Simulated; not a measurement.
Species: Bh7+. Configuration: [Rn] 5f14 (the NIST ground configuration).

Method: Dirac Kohn-Sham, PBE, spin-unpolarised, spherical densities, point nucleus; computed with a radial shooting solver on a logarithmic mesh with Libxc functionals.

Energy parts (eV):
| part | energy |
|---|---|
| total | -1139483.86 |
| kinetic | 1574886.58 |
| electron-nucleus | -3100312.05 |
| Hartree | 403345.49 |
| exchange-correlation | -17403.88 |

Orbitals (lengths in bohr, moments of r in powers of bohr; r(max) is where P^2 peaks; r(90%) holds 90 % of the orbital's charge):
orbital  occ.  eigenvalue (eV)  r(90%)    r(max)
1s1/2       2        -170254.3  0.0201  0.005883
2s1/2       2        -33906.49  0.0703   0.03761
2p1/2       2        -32805.22  0.0599   0.02535
2p3/2       4        -24384.64  0.0767   0.03652
3s1/2       2        -9019.190   0.171    0.1077
3p1/2       2        -8528.609   0.164   0.09868
3p3/2       4        -6512.915   0.195    0.1205
3d3/2       4        -5804.114   0.173   0.09142
3d5/2       6        -5441.942   0.181   0.09686
4s1/2       2        -2564.769   0.356    0.2386
4p1/2       2        -2336.418   0.355    0.2337
4p3/2       4        -1772.879   0.412    0.2740
4d3/2       4        -1433.077   0.411    0.2601
4d5/2       6        -1338.239   0.426    0.2707
4f5/2       6        -891.0322   0.412    0.2230
4f7/2       8        -863.6951   0.419    0.2275
5s1/2       2        -694.1014   0.698    0.4791
5p1/2       2        -596.6559   0.721    0.4865
5p3/2       4        -441.7601   0.839    0.5641
5d3/2       4        -304.2892   0.917    0.5883
5d5/2       6        -281.9486   0.956    0.6112
6s1/2       2        -183.1252    1.46    0.9724
6p1/2       2        -150.5906    1.59     1.033
5f5/2       6        -124.1140    1.24    0.6797
6p3/2       4        -120.4130    1.87     1.221
5f7/2       8        -119.9507    1.27    0.6936

The highest occupied level is 5f7/2 at -119.95 eV. The density falls to 0.001 e/bohr^3 at r = 2.70 bohr. Summed over all electrons, <r^2> = 34.64 bohr^2, which gives a Langevin (diamagnetic) susceptibility term of -27.4 x 10^-6 cm^3/mol. For comparison, the ionisation energy in NIST's Atomic Spectra Database is 134 eV (theoretical). In exact Kohn-Sham theory the highest level is minus the ionisation energy, but local and semilocal functionals leave it too shallow, through self-interaction and a potential that decays too fast; potentials with the right tail come closer.

The run behind this took 0.23 s of wall time on one thread (processor not recorded).
